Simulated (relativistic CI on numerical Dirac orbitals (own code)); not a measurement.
# Radial parameters of Rg11+

Calculated at this level of theory: Dirac-Coulomb-Breit CI, separate exchange-only KLI orbitals for each configuration, model QED (radiative potential, 1s self-energy scaled to tabulated hydrogen-like ionisation energies up to Z = 110 and extrapolated), unscaled Slater integrals (own radial code, finite nucleus).

Slater integrals F^k, G^k are unscaled and averaged over j, outside the closed core [Xe] 4f14 5d10; ζ comes from projecting the Hamiltonian with its Breit term on Σ l·s of the shell.

- 5f14.6s2.6p5.6d: ζ(6p) = 253850, F^2(6p,6d) = 81704, G^1(6p,6d) = 91036, G^3(6p,6d) = 58940, ζ(6d) = 16092 cm⁻¹; <r>(6p) = 1.101, <r^2>(6p) = 1.355, <r>(6d) = 1.362, <r^2>(6d) = 2.061 (bohr units).
- 5f14.6s2.6p5.6f: ζ(6p) = 256750, F^2(6p,6f) = 52410, G^2(6p,6f) = 28600, G^4(6p,6f) = 20605, ζ(6f) = 1613.2 cm⁻¹; <r>(6p) = 1.098, <r^2>(6p) = 1.347, <r>(6f) = 1.813, <r^2>(6f) = 3.669 (bohr units).
- 5f13.6s2.6p6.6d: ζ(5f) = 13307, F^2(5f,6d) = 61242, F^4(5f,6d) = 32588, G^1(5f,6d) = 20831, G^3(5f,6d) = 19857, G^5(5f,6d) = 16444, ζ(6d) = 16237 cm⁻¹; <r>(5f) = 0.7111, <r^2>(5f) = 0.5833, <r>(6d) = 1.35, <r^2>(6d) = 2.028 (bohr units).

In this model ζ of a weakly bound d, f or g electron outside closed shells comes out too small, for d by up to a factor of two or three and at times with the wrong sign; that of an outer p electron is too small as well.

Averages of the first 10 configurations, taken without configuration mixing, which lowers the lowest level and can move excited configurations by several eV; other configurations of the list can lie among them:

```
  Configuration  Parity  States  Average energy above the lowest level (eV)
   5f14.6s2.6p6    even       1                                         0.0
5f14.6s2.6p5.6d     odd      60                                        69.0
5f14.6s2.6p5.6f    even      84                                       123.8
5f13.6s2.6p6.6d     odd     140                                        79.0
 5f14.6s.6p6.6d    even      20                                       143.7
5f14.6s2.6p5.7s     odd      12                                        87.9
5f13.6s2.6p6.5g     odd     252                                       153.5
5f13.6s2.6p6.7s     odd      28                                        98.9
5f14.6s2.6p5.6g     odd     108                                       167.9
5f14.6s2.6p5.7p    even      36                                       112.1
```

The calculation behind this took 1.7 s of wall time on one thread of Arm Neoverse V1. The host was shared with other jobs, which can slow a run.
